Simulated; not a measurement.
Consider the formal hydrolysis of a Ga–Br bond: `C[O][GaH][Br]` + H₂O → `C[O][GaH][OH]` + HBr.

Program: an electronic-structure code. Geometries: PBE0-D4/def2-TZVP. ΔE: electronic, gas phase. CBS: MP2 limit from def2 TZ/QZ plus the TZ coupled-cluster correction, frozen cores. This one scheme is used for every species. Functionals use def2-TZVPP. B3LYP here is the variant with VWN-RPA as its local correlation; programs differ in this. HSE06 is defined as in plane-wave codes. For Br, Ga outer-core shells are correlated without core-valence functions, which leaves a few kJ/mol of doubt a bond. Scalar relativity is left out up to krypton. Each species was taken in one conformer, which may not be the lowest.

| level | ΔE (kJ/mol) | difference from CCSD(T)/CBS |
| --- | --- | --- |
| LDA (SPW92) | 71.1 | -6.2 |
| revPBE-D4 | 75.1 | -2.2 |
| BLYP-D4 | 70.1 | -7.2 |
| r2SCAN-D4 | 75.4 | -1.9 |
| B97M-V | 73.0 | -4.3 |
| PBE0-D4 | 82.1 | 4.8 |
| B3LYP-D4 | 75.4 | -1.9 |
| r2SCANh-D4 | 77.8 | 0.5 |
| HSE06-D4 | 82.5 | 5.2 |
| CAM-B3LYP-D4 | 70.3 | -7.0 |
| ωB97X-V | 73.3 | -4.0 |
| ωB97M-V | 76.0 | -1.3 |
| B2PLYP | 72.0 | -5.3 |
| PBE-QIDH | 80.4 | 3.1 |
| PBE | 74.3 | -3.0 |
| revPBE | 74.6 | -2.7 |
| BLYP | 66.8 | -10.5 |
| r2SCAN | 75.1 | -2.2 |
| PBE0 | 80.3 | 3.0 |
| B3LYP | 72.1 | -5.2 |
| r2SCANh | 77.3 | 0.0 |
| r2SCAN0 | 80.4 | 3.1 |
| CAM-B3LYP | 68.2 | -9.1 |
| LC-ωPBE | 71.7 | -5.6 |
| RPA@PBE/def2-TZVPP | 65.8 | -11.5 |
| HF/def2-SVP | 78.2 | 0.9 |
| MP2/def2-SVP | 65.8 | -11.5 |
| CCSD/def2-SVP | 64.6 | -12.7 |
| CCSD(T)/def2-SVP | 63.7 | -13.6 |
| HF/def2-TZVPP | 83.2 | 5.9 |
| MP2/def2-TZVPP | 74.4 | -2.9 |
| SCS-MP2/def2-TZVPP | 70.8 | -6.5 |
| CCSD/def2-TZVPP | 72.8 | -4.5 |
| CCSD(T)/def2-TZVPP | 72.1 | -5.2 |
| HF/def2-QZVPP | 81.9 | 4.6 |
| MP2/def2-QZVPP | 77.0 | -0.3 |
| SCS-MP2/def2-QZVPP | 73.1 | -4.2 |
| HF/CBS(def2) | 81.8 | 4.5 |
| MP2/CBS(def2) | 79.6 | 2.3 |
| CCSD/CBS(def2) | 78.0 | 0.7 |
| CCSD(T)/CBS | 77.3 | 0 |

Largest T1 diagnostic among the species: 0.015.

In def2-TZVPP, CCSD(T) changes the Hartree–Fock value by −11.1 kJ/mol (the triples alone add −0.7 kJ/mol) and MP2 changes it by −8.8 kJ/mol. From BLYP to BHLYP (50 % exact exchange), in def2-TZVPP and without D4, ΔE moves by +10.4 kJ/mol. The D4 term adds +3.3 kJ/mol with B3LYP and +1.8 kJ/mol with PBE0; it sums over pairs of atoms, weighted by their polarisabilities, and B3LYP, whose exchange is more repulsive, gets the larger term.

CCSD(T)/CBS has its own doubt, a few kJ/mol and more with outer-core shells, so smaller differences from it don't rank the levels.

Wall-clock times of runs on species here (2 to 9 atoms): BLYP-D4/def2-TZVPP single point (4 runs), 0.2 to 2.1 s each on 2 to 4 threads; PBE0-D4/def2-TZVPP single point (4 runs), 0.2 to 3 s each on 2 to 4 threads; r2SCAN-D4/def2-TZVPP single point (4 runs), 0.45 to 4.3 s each on 2 to 4 threads; CCSD(T)/def2-TZVPP single point (4 runs), 0.3 s to 2.5 min each on 2 to 4 threads, plus one NVIDIA H100 GPU for one of the runs; CCSD(T)/def2-QZVPP single point (3 runs), 1.4 to 30 s each on 2 threads, plus one NVIDIA H100 GPU for one of the runs; PBE0-D4/def2-TZVP vibrational analysis (4 runs), 0.8 s to 2.4 min each on 2 to 4 threads, plus one NVIDIA H100 GPU for one of the runs. They ran on AMD EPYC 7R13 or Arm Neoverse V2 (where recorded). Some hosts and some GPUs were shared, and the program was a development build.
